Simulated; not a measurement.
Results of a calculation; reference values are marked as such.
Np67.1+, 25.9 electrons, occupied as [Ne] 3s(up 1, down 0.9) 3p6 3d8 (fractional occupations, a model configuration).

Code: a radial shooting solver on a logarithmic mesh with Libxc functionals. Model: scalar-relativistic Kohn-Sham, r2SCAN, spin-polarised, spherical densities, finite nucleus; open shells are filled with parallel spins first (spin-orbit coupling, left out, can overturn this in heavy ions); meta-GGA in the generalised Kohn-Sham scheme; Fermi nuclear charge, rms radius 5.7436 fm.

Energy parts (eV):
part                       energy
total                  -662472.97
kinetic                 799688.48
electron-nucleus      -1543148.00
Hartree                  89237.56
exchange-correlation     -8251.02

Orbitals (lengths in bohr, moments of r in powers of bohr; r(max) is where P^2 peaks; r(90%) holds 90 % of the orbital's charge):
| orbital | occ. | eigenvalue (eV) | r(90%) | r(max) |
|---|---|---|---|---|
| 1s up | 1 | -123852.0 | 0.0249 | 0.007969 |
| 1s down | 1 | -123851.5 | 0.0249 | 0.007969 |
| 2s up | 1 | -26998.88 | 0.0878 | 0.04742 |
| 2s down | 1 | -26983.38 | 0.0878 | 0.04741 |
| 2p up | 3 | -23153.60 | 0.0858 | 0.04061 |
| 2p down | 3 | -23140.41 | 0.0857 | 0.04059 |
| 3s up | 1 | -9947.850 | 0.207 | 0.1324 |
| 3s down | 0.9 | -9929.676 | 0.207 | 0.1324 |
| 3p up | 3 | -8858.467 | 0.215 | 0.1345 |
| 3p down | 3 | -8840.633 | 0.215 | 0.1346 |
| 3d up | 5 | -7998.921 | 0.199 | 0.1092 |
| 3d down | 3 | -7976.230 | 0.200 | 0.1093 |

The highest occupied level is 3d down at -7976.2 eV. Spin moment in Bohr magnetons: 2.1. Summed over all electrons, <r^2> = 0.3738 bohr^2, which gives a Langevin (diamagnetic) susceptibility term of -0.296 x 10^-6 cm^3/mol. The density falls to 0.001 e/bohr^3 at r = 0.49 bohr. The electron density at the nucleus is 7.394e+06 e/bohr^3 (large components only).

The run behind this took 0.17 s of wall time on one thread (processor not recorded).
